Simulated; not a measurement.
Values are calculated unless marked as measured or tabulated.
Species: neutral moscovium. Configuration: [Rn] 5f14 6d10 7s2 7p3 (a chosen configuration; the ground configuration is not known). Code: a radial shooting solver on a logarithmic mesh with Libxc functionals. Model: scalar-relativistic Kohn-Sham, LDA (Slater exchange, Perdew-Wang correlation), spin-polarised, spherical densities, point nucleus; open shells are filled with parallel spins first (spin-orbit coupling, left out, can overturn this in heavy ions).

Local quantities along the radius. ELF = 1/(1 + alpha^2) is the electron localisation function; alpha = (tau - tau_W)/tau_unif compares the Pauli kinetic energy density with that of the uniform gas (summed over spins). tau is taken from the large components.

```
   r/bohr * ELF (the largest magnitude, 1, reaches the edge; | marks zero)
0.0007058 |                                                      *
0.0008349 |                                                      *
0.0009797 |                                                      *
  0.00115 |                                                      *
 0.001349 |                                                      *
 0.001583 |                                                      *
 0.001858 |                                                      *
 0.002198 |                                                      *
 0.002579 |                                                      *
 0.003027 |                                                      *
 0.003552 |                                                     *
 0.004168 |                                                     *
 0.004892 |                                                    *
 0.005787 |                                                 *
 0.006791 |                                            *
 0.007969 |                                    *
 0.009352 |                          *
  0.01097 |                   *
  0.01288 |                 *
  0.01511 |                    *
  0.01788 |                           *
  0.02098 |                                  *
  0.02462 |                                       *
  0.02889 |                                         *
   0.0339 |                                      *
  0.03979 |                              *
  0.04707 |                     *
  0.05523 |                  *
  0.06481 |                        *
  0.07606 |                                 *
  0.08926 |                                     *
   0.1047 |                                  *
   0.1239 |                       *
   0.1454 |                  *
   0.1706 |                         *
   0.2002 |                                   *
    0.235 |                                     *
   0.2758 |                              *
   0.3262 |                 *
   0.3828 |                  *
   0.4492 |                               *
   0.5272 |                                   *
   0.6186 |                               *
    0.726 |                         *
    0.852 |                       *
    1.008 |                           *
    1.183 |                              *
    1.388 |                             *
    1.629 |                           *
    1.911 |                         *
    2.243 |                         *
    2.653 |                           *
    3.114 |                               *
    3.654 |                                 *
    4.288 |                               *
    5.032 |                        *
    5.905 |              *
    6.985 |    *
    8.197 |*
    9.619 *
    11.29 *
```

On this mesh the ELF has minima near r = 0.013, 0.055, 0.15, 0.33, 0.85, 2.2 bohr, which separate the shells, and maxima near 0.029 (0.76), 0.089 (0.69), 0.23 (0.69), 0.53 (0.65), 1.2 (0.56), 3.7 (0.61).

Timing: the run behind this took 0.58 s on one thread of Arm Neoverse N1. The host was shared with other jobs.
